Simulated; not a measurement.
**Match the barriers**

Saddle point of CH4BCl3, closed shell (BCl₃ ([Cl][B]([Cl])[Cl]) + CH₄ → CH₃BCl₂ ([CH3][B]([Cl])[Cl]) + HCl; bonds formed: B1–C6, Cl2–H5; bonds broken: B1–Cl2, H5–C6), PBE0-D4/def2-TZVP structure:

```xyz
9
angstrom
B -0.3781 -0.7072 0.1981
Cl -2.1805 0.2569 -0.3255
Cl -0.1353 -2.0375 -0.9508
Cl -0.4512 -1.0600 1.9356
H -0.6765 0.6461 -0.2924
C 0.7075 0.5886 -0.1221
H 0.6799 1.4547 0.5421
H 1.5665 -0.0168 0.1785
H 0.8676 0.8751 -1.1634
```

Program: an electronic-structure code. Basis: def2-TZVPP, with def2-QZVPP for the basis limit. Cores are frozen in the correlated methods. Extrapolation: Hartree–Fock as exp(−7.88 √X), correlation as X^−2.97. Four methods, as single points on the PBE0-D4 structures, gave these electronic barriers from the start structure: 1.366, 1.937, 2.391, 3.039 eV.

**Question.** The methods were, in alphabetical order, BHLYP-D4, HF, PBE0-D4, SPW92. Which gave which? (A judgement: the text doesn't fix the answer.)

**Answer.** By the calculation: SPW92 1.366; PBE0-D4 1.937; BHLYP-D4 2.391; HF 3.039 eV. For comparison, CCSD(T) at an estimated basis limit (MP2 extrapolated from triple and quadruple zeta, plus CCSD(T) − MP2 in triple zeta) gives 2.148 eV.

The T1 diagnostic stays at or below 0.011. The start structure is not quite a true minimum (one mode of 43i cm⁻¹). The end structure is not quite a true minimum (one mode of 39i cm⁻¹).

Labels in which every atom is bracketed show which atoms are joined, not bond orders.

For scale, one of the runs: CCSD(T)/def2-TZVPP, 244 basis functions, launched by `dft run in.yaml --threads 4 --pin off --events-out ev --progress --plain --max-ram 9574MiB`. Hardware: 4 CPU threads of an Arm Neoverse V1, shared host. Wall time 2.4 min; peak host memory 4.6 GiB.
